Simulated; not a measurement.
Gas-phase electronic energies from the program, PBE0-D4/def2-TZVP geometries. CCSD(T)/CBS is the MP2 limit (def2-TZVPP, def2-QZVPP) plus CCSD(T) − MP2 in def2-TZVPP, frozen cores. Functionals use def2-TZVPP. B3LYP here is the variant with VWN-RPA as its local correlation; programs differ in this. For Ge outer-core shells are correlated without core-valence functions, which leaves a few kJ/mol of doubt a bond. Scalar relativity is left out up to krypton. One conformer a species, not always the lowest.

Reaction (isomerisation): `CN[BH][GeH3]` → `B[CH2][GeH2][NH2]`

`CN[BH][GeH3]`:

```xyz
12

C     0.175    1.411   -1.013
N    -0.396    0.096   -1.196
B    -0.478   -0.957   -0.304
Ge    0.233   -0.933    1.635
H     0.577    1.496   -0.004
H     0.988    1.591   -1.723
H    -0.578    2.192   -1.151
H    -0.783   -0.042   -2.119
H    -1.006   -1.959   -0.699
H    -0.908   -1.228    2.630
H     1.280   -2.048    1.838
H     0.896    0.380    2.105
```

`B[CH2][GeH2][NH2]`:

Cartesian coordinates in Å:
```
B 1.296 1.088 0.900
C 0.964 -0.385 0.695
Ge -0.894 -0.122 0.018
N -0.866 -0.590 -1.759
H 1.059 1.626 1.946
H 1.704 1.753 -0.010
H 1.463 -0.897 -0.129
H 0.881 -1.015 1.580
H -1.843 -0.957 0.907
H -1.348 1.350 0.060
H -1.673 -0.274 -2.280
H -0.743 -1.579 -1.927
```

```json
{"level": "PBE-D4", "ΔE (kcal/mol)": "17.1", "difference from CCSD(T)/CBS": "3.7"}
{"level": "r2SCAN-D4", "ΔE (kcal/mol)": "14.6", "difference from CCSD(T)/CBS": "1.2"}
{"level": "PBE0-D4", "ΔE (kcal/mol)": "15.9", "difference from CCSD(T)/CBS": "2.5"}
{"level": "B3LYP-D4", "ΔE (kcal/mol)": "16.0", "difference from CCSD(T)/CBS": "2.6"}
{"level": "ωB97X-V", "ΔE (kcal/mol)": "14.5", "difference from CCSD(T)/CBS": "1.1"}
{"level": "PBE", "ΔE (kcal/mol)": "17.3", "difference from CCSD(T)/CBS": "3.9"}
{"level": "PBE0", "ΔE (kcal/mol)": "16.0", "difference from CCSD(T)/CBS": "2.6"}
{"level": "B3LYP", "ΔE (kcal/mol)": "16.3", "difference from CCSD(T)/CBS": "2.9"}
{"level": "MP2/def2-TZVPP", "ΔE (kcal/mol)": "11.0", "difference from CCSD(T)/CBS": "-2.4"}
{"level": "SCS-MP2/def2-TZVPP", "ΔE (kcal/mol)": "11.8", "difference from CCSD(T)/CBS": "-1.6"}
{"level": "CCSD/def2-TZVPP", "ΔE (kcal/mol)": "13.2", "difference from CCSD(T)/CBS": "-0.2"}
{"level": "CCSD(T)/def2-TZVPP", "ΔE (kcal/mol)": "13.4", "difference from CCSD(T)/CBS": "0.0"}
{"level": "HF/def2-QZVPP", "ΔE (kcal/mol)": "12.4", "difference from CCSD(T)/CBS": "-1.0"}
{"level": "MP2/def2-QZVPP", "ΔE (kcal/mol)": "11.0", "difference from CCSD(T)/CBS": "-2.4"}
{"level": "MP2/CBS(def2)", "ΔE (kcal/mol)": "11.0", "difference from CCSD(T)/CBS": "-2.4"}
{"level": "CCSD/CBS(def2)", "ΔE (kcal/mol)": "13.3", "difference from CCSD(T)/CBS": "-0.1"}
{"level": "CCSD(T)/CBS", "ΔE (kcal/mol)": "13.4", "difference from CCSD(T)/CBS": "0"}
```

Largest T1 diagnostic among the species: 0.013.

From PBE to PBE0 (25 % exact exchange), in def2-TZVPP and without D4, ΔE moves by −1.3 kcal/mol.

CCSD(T)/CBS has its own doubt, a few kJ/mol and more with outer-core shells, so smaller differences from it don't rank the levels.

Wall times of runs on species here (12 atoms): PBE-D4/def2-TZVPP single point (2 runs), 2.7 to 3.8 s each; PBE0-D4/def2-TZVPP single point (2 runs), 3.2 to 4.2 s each; B3LYP-D4/def2-TZVPP single point (2 runs), 5.5 to 7 s each; wB97X-V/def2-TZVPP single point (2 runs), 8.5 to 9.5 s each; PBE0-D4/def2-TZVP relaxation (2 runs), 25 s to 2.6 min each; CCSD(T)/def2-TZVPP single point (2 runs), 2.4 to 3.4 min each. They ran on 4 threads of Arm Neoverse V1 or Intel Xeon Platinum 8259CL. The hosts were shared, so the times are rough. The program was a development build.
